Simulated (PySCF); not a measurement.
**Distorted geometries of [La(MeCOO)]2+**

[La(MeCOO)]2+ (singlet). PySCF 2.14.0, RKS BP86, La def2-SVP with ECP46, O def2-SVP, C def2-SVP, H def2-SVP; non-relativistic Hamiltonian with scalar-relativistic core potentials where named; density fitting; no spin-orbit coupling. Relaxed geometry:

```xyz
8

La    0.0173    0.0000   -0.6369
O     1.0962    0.0000    1.3429
O    -1.1091    0.0000    1.3223
C    -0.0155    0.0000    2.0544
C    -0.0273    0.0000    3.5189
H    -1.0577    0.0000    3.9187
H     0.5481   -0.8822    3.8887
H     0.5481    0.8822    3.8887
```

Question: Order these distorted geometries by energy above the relaxed one, lowest first.
A.
```xyz
8

La    0.0373   -0.1366   -0.6851
O     1.0691   -0.0024    1.4431
O    -1.0644   -0.0066    1.2887
C     0.1138    0.0552    2.0748
C    -0.1174   -0.0303    3.7279
H    -1.0715    0.1305    3.8663
H     0.4447   -0.8531    3.7678
H     0.5883    0.8432    3.8141
```
B.
```xyz
8

La   -0.1180    0.0089   -0.5771
O     1.0848    0.0944    1.1923
O    -0.9952    0.0318    1.4997
C     0.0294   -0.0753    2.1412
C     0.0340   -0.1177    3.4221
H    -1.0537    0.0842    3.8974
H     0.4895   -0.8214    3.8564
H     0.5292    0.7951    3.8656
```
C.
```xyz
8

La    0.0187    0.0057   -0.6210
O     1.0759   -0.0213    1.3326
O    -1.0985   -0.0196    1.3086
C     0.0546    0.0453    2.0193
C    -0.0476   -0.0009    3.5041
H    -1.0702   -0.0038    3.9324
H     0.5424   -0.8662    3.8705
H     0.5246    0.8608    3.9510
```

Answer: C (0.29 eV), B (2.27 eV), A (2.45 eV).

Question: Which forces (eV/Å) act in the one that lies 2.27 eV up?

Answer: 
```
La   0.05  0.08 -1.18
O    0.91 -0.88  2.27
O   -6.21 -0.12 -2.25
C    3.78  1.73 -8.53
C   -5.10  6.96  7.16
H    1.86 -1.02 -1.13
H    4.26 -6.61  4.05
H    0.45 -0.15 -0.39
```
Forces carry noise of the integration grid, about 0.01 to 0.03 eV/Å.

Time and hardware: 4 timed runs behind this (inputs of 8 atoms) took 4 to 25 s of wall time each, on 2 threads of Arm Neoverse V2. The hosts were shared with other jobs.
